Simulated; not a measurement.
Valence configurations of Db I (all share [Rn]). All-electron calculation, scalar-relativistic Kohn-Sham, r2SCAN, spin-polarised, spherical densities, finite nucleus; open shells are filled with parallel spins first (spin-orbit coupling, left out, can overturn this in heavy ions); meta-GGA in the generalised Kohn-Sham scheme; Fermi nuclear charge, rms radius 5.96 fm (estimated from 0.836 A^(1/3) + 0.57 fm). Program: a radial shooting solver on a logarithmic mesh with Libxc functionals. Energies are relative to 5f14 6d3 7s2; eigenvalues in eV for spin up.

| valence | E (eV) | moment (Bohr magnetons) | e(5f) | e(6d) | e(7p) | e(7s) |
|---|---|---|---|---|---|---|
| 5f14 6d3 7s2 | 0.000 | 3 | -23.826 | -3.619 | - | -7.178 |
| 5f14 6d4 7s1 | 0.997 | 5 | -22.423 | -3.258 | - | -7.187 |
| 5f13 6d3 7s2 7p1 | 25.824 | 5 | -33.044 | -7.137 | -2.501 | -9.458 |
| 5f13.5 6d3 7s2 7p0.5 | 12.056 | 4 | -28.388 | -5.356 | -1.859 | -8.326 |
| 5f14 6d2.5 7s2 7p0.5 | 1.322 | 3 | -25.511 | -4.684 | -1.851 | -8.017 |
| 5f14 6d3 7p2 | 9.771 | 5 | -27.352 | -6.468 | -3.192 | - |
| 5f14 6d2 7s2 7p1 | 2.837 | 3 | -27.175 | -5.678 | -2.463 | -8.799 |
| 5f12 6d4 7s1 7p2 | 55.929 | 9 | -40.458 | -10.005 | -3.506 | -11.404 |
| 5f12.5 6d3 7s2 7p1.5 | 41.356 | 6 | -37.781 | -8.958 | -3.113 | -10.570 |
| 5f12 6d3.5 7s2 7p1.5 | 55.275 | 7 | -40.771 | -9.699 | -3.135 | -10.859 |

NIST lists [Rn] 5f14 6d3 7s2 as the ground configuration; this level of theory agrees among the configurations tried. The energies are those of spherical high-spin densities, not of single terms.

Timing: 10 timed runs behind this took 0.3 to 0.34 s of wall time each (median 0.33 s), on one thread of Arm Neoverse V2. The hosts were shared with other jobs, which can slow a run.
